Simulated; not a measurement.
The numbers below are computed, except where a source is named.
All-electron atom: In in [Kr] 4d10 5s1 5p1 6s1 (not the ground configuration).

Code: a radial shooting solver on a logarithmic mesh with Libxc functionals. Model: Dirac Kohn-Sham, BLYP, spin-unpolarised, spherical densities, finite nucleus; open shells fill j = l - 1/2 first; Fermi nuclear charge, rms radius 4.6156 fm.

Energy parts (hartree):
part                        energy
total                  -5883.36345
kinetic                 6182.02669
electron-nucleus      -14268.24531
Hartree                 2363.22473
exchange-correlation    -160.36956

Orbitals (lengths in bohr, moments of r in powers of bohr; r(max) is where P^2 peaks):
orbital  occ.  eigenvalue (hartree)   <1/r>   r(max)     <r^2>  small-component weight
1s1/2       2             -1019.589   51.86  0.01922  0.001194                3.23e-02
2s1/2       2             -152.7693   12.00   0.1087   0.01941                6.82e-03
2p1/2       2             -142.4958   11.98  0.08382   0.01445                6.84e-03
2p3/2       4             -134.7423   11.19  0.08826   0.01576                6.54e-03
3s1/2       2             -29.12205   4.226   0.3157    0.1390                1.95e-03
3p1/2       2             -24.97495   4.134   0.3020    0.1340                1.90e-03
3p3/2       4             -23.57484   3.941   0.3122    0.1427                1.82e-03
3d3/2       4             -16.23393   3.785   0.2564    0.1236                1.70e-03
3d5/2       6             -15.94702   3.735   0.2593    0.1262                1.68e-03
4s1/2       2              -4.56553   1.645   0.7698    0.8140                5.17e-04
4p1/2       2              -3.21047   1.525   0.7990    0.9287                4.57e-04
4p3/2       4              -2.96496   1.463   0.8238    0.9929                4.32e-04
4d3/2       4              -0.87296   1.152   0.9247     1.630                2.84e-04
4d5/2       6              -0.84106   1.135   0.9348     1.677                2.77e-04
5s1/2       1              -0.43644  0.5210    2.097     6.960                6.62e-05
5p1/2       1              -0.20736  0.4053    2.555     11.55                3.97e-05
5p3/2       0              -0.19171  0.3879    2.659     12.54                3.66e-05
6s1/2       1              -0.05492  0.1687    6.531     62.89                8.12e-06

The highest occupied level is 6s1/2 at -1.494 eV. The configuration is held as typed, so some empty levels lie below it. The electron density at the nucleus is 1.748e+05 e/bohr^3. Summed over all electrons, <r^2> = 107.9 bohr^2, which gives a Langevin (diamagnetic) susceptibility term of -85.5 x 10^-6 cm^3/mol. The density falls to 0.001 e/bohr^3 at r = 4.54 bohr.

The calculation behind this needed 0.07 s of wall time on one thread (processor not recorded).
